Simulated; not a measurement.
Reactions of `[CH3][InH][Cl]`.

Calculated with an electronic-structure code (gas phase, PBE0-D4/def2-TZVP geometries, no zero-point term in ΔE). CBS: MP2 limit from def2 TZ/QZ plus the TZ coupled-cluster correction, frozen cores. This one scheme is used for every species. DFT in def2-TZVPP. B3LYP here is the variant with VWN-RPA as its local correlation; programs differ in this. No spin–orbit coupling; open shells (•) take unrestricted orbitals. Elements past krypton have def2 core potentials. For Ge, In, Sn outer-core shells are correlated without core-valence functions, which leaves a few kJ/mol of doubt a bond. Scalar relativity is left out up to krypton. Each species was taken in one conformer, which may not be the lowest.

```tsv
reaction	CCSD(T)/CBS(def2) (kcal/mol)
`[CH3][InH][Cl]` + `N#[C][Ge]([F])([F])[C]#N` → `[CH3][InH][C]#N` + `N#[C][Ge]([F])([F])[Cl]`	2.8
`[CH3][InH][Cl]` + `[SiH3]`• → `[CH3][In][Cl]`• + SiH₄	-24.2
`[CH3][InH][Cl]` + `C=C(F)[SiH](O)O` → `[CH3][In]([F])[Cl]` + `C=C[SiH](O)O`	-36.1
`[CH3][InH][Cl]` + `CCCNC` → `C[NH][In]([CH3])[Cl]` + `CCC`	?
`[CH3][InH][Cl]` + `O[SiH]1C=N1` → `CO[SiH]1C=N1` + `[Cl][InH2]`	23.2
`[CH3][InH][Cl]` + `[CH3][SnH2][SiH2]S` → `[CH3][SnH2][SiH2][InH][Cl]` + CH₃SH	11.1
`[CH3][InH][Cl]` + `CC[N](C)[AlH2]` → `CC[N](C)[InH][Cl]` + `[CH3][AlH2]`	?
`[CH3][InH][Cl]` + `C#[C][Ge]([F])([F])[Cl]` → `C#[C][InH][Cl]` + `[CH3][Ge]([F])([F])[Cl]`	-9.6
```

Q: Fill in the missing values. (Best estimate.)

A: The calculation gave: `[CH3][InH][Cl]` + `CCCNC` → `C[NH][In]([CH3])[Cl]` + `CCC`: -19.4 kcal/mol; `[CH3][InH][Cl]` + `CC[N](C)[AlH2]` → `CC[N](C)[InH][Cl]` + `[CH3][AlH2]`: +15.1 kcal/mol.

Largest T1 diagnostic: 0.016, for `[CH3][In][Cl]`•.

Wall-clock times of runs on species here (4 to 16 atoms): PBE0-D4/def2-TZVPP single point (25 runs), 0.35 to 12 s each on 2 to 4 threads, plus one NVIDIA H100 GPU for 3 of the runs; PBE0-D4/def2-TZVP vibrational analysis (21 runs), 5.5 s to 3 min each on 2 to 4 threads, plus one NVIDIA H100 GPU for one of the runs. They ran on various AMD EPYC, Arm Neoverse and Intel Xeon processors (where recorded). Some hosts and some GPUs were shared, so the times are rough. The program was a development build.
